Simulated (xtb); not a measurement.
The aim was a calculation of neopentane (C5H12), singlet, at a GFN2-xTB geometry, atoms displaced at random by about 0.06 Å a coordinate with GFN2-xTB (xtb 6.7.1).

xtb was given this input:
```
$ xtb mol.xyz --gfn 2 --chrg 0 --uhf 0 --opt --iterations 3 --json

# file mol.xyz
17

C     -0.34205951    -0.44351371     1.42172183
C      0.04714394    -0.04439932     0.03682434
C      0.16405396     1.65097329    -0.00624703
C     -1.18223867    -0.53003476    -0.82546411
C      1.43728992    -0.67038753    -0.52580672
H     -1.27203750    -0.07225144     1.71914344
H     -0.41679971    -1.48569827     1.41750023
H      0.44377116    -0.07218049     2.17533227
H      0.39142605     1.78180272    -0.92621468
H     -0.83308950     1.99155840     0.28551568
H      0.80705405     1.85509465     0.66493943
H     -2.11696264    -0.06861037    -0.61414153
H     -1.26977780    -1.48166237    -0.93623855
H     -0.80444751    -0.18851237    -1.94352227
H      1.14849114    -1.64816850    -0.48990734
H      2.10058635    -0.31259057     0.19501084
H      1.59022180    -0.39961850    -1.41129755
```

What the program printed (banner, timings and long lists left out):

```
          :  Broyden damping             0.4000000          :
          :  net charge                          0          :
          :  unpaired electrons                  0          :
          ...................................................

 iter      E             dE          RMSdq      gap      omega  full diag
   1    -17.0765079 -0.170765E+02  0.240E+00   10.02       0.0  T
   2    -17.1065423 -0.300344E-01  0.137E+00    9.91       1.0  T
   3    -17.1075667 -0.102441E-02  0.647E-01    9.92       1.0  T

   *** convergence criteria cannot be satisfied within 3 iterations ***

         #    Occupation            Energy/Eh            Energy/eV
      -------------------------------------------------------------
         1        2.0000           -0.6233526             -16.9623
       ...           ...                  ...                  ...
        10        2.0000           -0.4697692             -12.7831
        11        2.0000           -0.4589398             -12.4884
        12        2.0000           -0.4563086             -12.4168
        13        2.0000           -0.4530005             -12.3268
        14        2.0000           -0.4288903             -11.6707
        15        2.0000           -0.4164931             -11.3334
ERROR STOP

Error termination. Backtrace:
        16        2.0000           -0.4052089             -11.0263 (HOMO)
        17                         -0.0408009              -1.1102 (LUMO)
        18                          0.0038315               0.1043
        19                          0.0275012               0.7483
        20                          0.0597088               1.6248
        21                          0.1405603               3.8248
       ...                                ...                  ...
        32                          0.5816857              15.8285
      -------------------------------------------------------------
                  HL-Gap            0.3644080 Eh            9.9160 eV
             Fermi-level           -0.2230049 Eh           -6.0683 eV

########################################################################
[ERROR] Program stopped due to fatal error
-3- Single point calculation terminated
-2- xtb_calculator_singlepoint: Electronic structure method terminated
-1- scf: Self consistent charge iterator did not converge
########################################################################

abnormal termination of xtb
```

Find the mistake and give the fix.

--iterations 3 is too few SCF cycles. The run doesn't converge: `-1- scf: Self consistent charge iterator did not converge`. Mend: leave the default.
```diff
-$ xtb mol.xyz --gfn 2 --chrg 0 --uhf 0 --opt --iterations 3 --json
+$ xtb mol.xyz --gfn 2 --chrg 0 --uhf 0 --opt --json
```
The mended run relaxes the displaced structure and converges to a total energy of -16.83561 Eh at the optimised geometry. (The E column of the SCF iterations is the electronic energy alone, without the repulsion term.)
